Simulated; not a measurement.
System: BaF2, charge 1, doublet. BaF2+ (parent SMILES [F][Ba][F], doublet).
B3LYP-D3(BJ)/def2-TZVP minimum from the program:
```xyz
3

Ba     0.0000     0.0000     0.0000
F      0.0000     0.0000    -2.2309
F      0.0000     0.0000     2.2309
```
Charge +1, spin multiplicity 2.

Total energies in def2-TZVPP, 15 correlated electrons, 6 frozen orbitals. UHF or UKS for unpaired electrons; spin-orbit terms are left out. Cores are frozen in correlated methods (noble-gas shells, and filled d and f shells in the p block). Past Kr the def2 sets carry scalar-relativistic core potentials. The UHF reference of BaF2+ (parent SMILES [F][Ba][F], doublet) is spin-contaminated (<S^2> up to 0.07 over the pure value in the sets run). The determinant of BaF2+ (parent SMILES [F][Ba][F], doublet) is a saddle point of the SCF energy; a lower one exists, which strains HF and MP2. The spin of BaF2+ (parent SMILES [F][Ba][F], doublet) was assumed, and the state is the lowest found for it by CCSD(T), though not by HF.

```
method    program  energy (Eh)  minus CCSDT(Q) (mEh)
--------  -------  -----------  --------------------
HF        unnamed   -223.84953                538.77
MP2       unnamed   -224.36537                 22.92
CCSD      unnamed   -224.37007                 18.23
CCSD(T)   unnamed   -224.38585                  2.44
CCSDT(Q)  unnamed   -224.38829                  0.00
```

Rough core times of the program's runs on a shared machine: CCSD(T) 2 min, CCSDT(Q) 40 min.
